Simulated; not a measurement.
All-electron atom: Es XCII in [He] 2s2 2p4. Calculated with a radial shooting solver on a logarithmic mesh with Libxc functionals: scalar-relativistic Kohn-Sham, PBE, spin-unpolarised, spherical densities, finite nucleus; Fermi nuclear charge, rms radius 5.85 fm (estimated from 0.836 A^(1/3) + 0.57 fm).

Radial electron density D(r) = 4 pi r^2 rho(r):

```
   r/bohr * D(r) (the largest magnitude, 140, reaches the edge; | marks zero)
0.0007354 |        *
0.0008839 |          *
 0.001071 |            *
 0.001287 |                *
 0.001547 |                   *
  0.00186 |                        *
 0.002236 |                             *
 0.002688 |                                  *
  0.00323 |                                       *
 0.003914 |                                             *
 0.004705 |                                                 *
 0.005656 |                                                     *
 0.006798 |                                                      *
 0.008171 |                                                     *
 0.009822 |                                                  *
  0.01181 |                                             *
  0.01431 |                                        *
   0.0172 |                                     *
  0.02067 |                                    *
  0.02484 |                                       *
  0.02986 |                                           *
   0.0359 |                                               *
  0.04315 |                                              *
  0.05228 |                                      *
  0.06284 |                          *
  0.07554 |              *
   0.0908 |      *
   0.1091 | *
   0.1312 *
   0.1577 *
```

D(r) has 2 maxima, at r = 0.00702, 0.0380 bohr, and minima at 0.0195 bohr, inside which lie 2.08 electrons.

The run behind this took 0.06 s (wall time) on one thread (processor not recorded).
